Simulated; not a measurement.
Input (B3LYP-D3(BJ)/def2-TZVP):

Input:
```yaml
crystal:
  periodic: [false, false, false]
  atoms:
    - {symbol: Li, position_ang: [0.00931627, 0.03145710, -0.78695956]}
    - {symbol: O, position_ang: [-0.02202992, 0.03673051, 0.77703671]}
basis:
  gaussian:
    orbitals: def2-TZVP
hamiltonian:
  xc: b3lyp
  dispersion: d3bj
magnetization: {spin_polarized: true, initial_magnetization: 1}
relax: {f_tol: 0.002, max_steps: 150}
```

End of the output:

```
relax step   1: F+E_penalty+E_count = -2250.89735825 eV  Δ(F+E_penalty+E_count) = +0.000e0 eV  max|allowed force component| = 1.933e0 eV/Å  Δτ_max = 0.0000 Å  (55 SCF iters, accepted)
these checks for a lower state are left out or cut short: starts, cluster_reference, orbital_swaps, neighbouring_geometries, increment
integrals: 0.00 GiB planned
280 factors; their error is unknown
mean field: 0.09 GiB planned
mean field evaluation 32: about -2250.9526 eV, gradient 1.0e-5 eV
mean field -2250.95258430 eV, -82.7209817225 hartree, gradient 1.2e-5 eV, S^2 0.753417; 0 other end points of the search recorded, 0 dependent functions left out
the calculation of the forces begins
reference -2250.95276966 eV, -82.7209885343 hartree; 6, 5 occupied and 39, 40 virtual orbitals, 280 factors
relax step   2: F+E_penalty+E_count = -2250.97027464 eV  Δ(F+E_penalty+E_count) = -7.292e-2 eV  max|allowed force component| = 9.734e-1 eV/Å  Δτ_max = 0.0254 Å  (43 SCF iters, accepted)
these checks for a lower state are left out or cut short: starts, cluster_reference, orbital_swaps, neighbouring_geometries, increment
integrals: 0.00 GiB planned
280 factors; their error is unknown
mean field: 0.09 GiB planned
mean field -2250.98306551 eV, -82.7221018864 hartree, gradient 1.2e-5 eV, S^2 0.753629; 0 other end points of the search recorded, 0 dependent functions left out
the calculation of the forces begins
reference -2250.98325054 eV, -82.7221086861 hartree; 6, 5 occupied and 39, 40 virtual orbitals, 280 factors
relax step   3: F+E_penalty+E_count = -2251.00074116 eV  Δ(F+E_penalty+E_count) = -3.047e-2 eV  max|allowed force component| = 1.462e-1 eV/Å  Δτ_max = 0.0281 Å  (43 SCF iters, accepted)
these checks for a lower state are left out or cut short: starts, cluster_reference, orbital_swaps, neighbouring_geometries, increment
integrals: 0.00 GiB planned
280 factors; their error is unknown
mean field: 0.09 GiB planned
mean field -2250.98391600 eV, -82.7221331412 hartree, gradient 1.1e-5 eV, S^2 0.753674; 0 other end points of the search recorded, 0 dependent functions left out
the calculation of the forces begins
reference -2250.98410096 eV, -82.7221399384 hartree; 6, 5 occupied and 39, 40 virtual orbitals, 280 factors
relax step   4: F+E_penalty+E_count = -2251.00158846 eV  Δ(F+E_penalty+E_count) = -8.473e-4 eV  max|allowed force component| = 4.369e-3 eV/Å  Δτ_max = 0.0057 Å  (42 SCF iters, accepted)
these checks for a lower state are left out or cut short: starts, cluster_reference, orbital_swaps, neighbouring_geometries, increment
integrals: 0.00 GiB planned
280 factors; their error is unknown
mean field: 0.09 GiB planned
mean field evaluation 64: about -2250.9839 eV, gradient 4.7e-6 eV
mean field -2250.98391688 eV, -82.7221331738 hartree, gradient 4.7e-6 eV, S^2 0.753676; 0 other end points of the search recorded, 0 dependent functions left out
the calculation of the forces begins
reference -2250.98410184 eV, -82.7221399709 hartree; 6, 5 occupied and 39, 40 virtual orbitals, 280 factors
relax step   5: F+E_penalty+E_count = -2251.00158925 eV  Δ(F+E_penalty+E_count) = -7.856e-7 eV  max|allowed force component| = 3.101e-5 eV/Å  Δτ_max = 0.0002 Å  (32 SCF iters, accepted)
integrals: 0.00 GiB planned
280 factors; their error is unknown
mean field: 0.09 GiB planned
mean field -2250.98391688 eV, -82.7221331738 hartree, gradient 4.7e-6 eV, S^2 0.753676; 2 other end points of the search recorded, 0 dependent functions left out
the calculation of the forces begins
reference -2250.98410184 eV, -82.7221399709 hartree; 6, 5 occupied and 39, 40 virtual orbitals, 280 factors
Total energy: -2251.00177421 eV, -82.7227894184 hartree
Atom 0 at     0.010506     0.031257    -0.846343 Å, force     0.000001    -0.000000    -0.000031 eV/Å
Atom 1 at    -0.023220     0.036931     0.836420 Å, force    -0.000001     0.000000     0.000031 eV/Å
Dipole moment:     0.026736    -0.004498    -1.333974 e Å
```
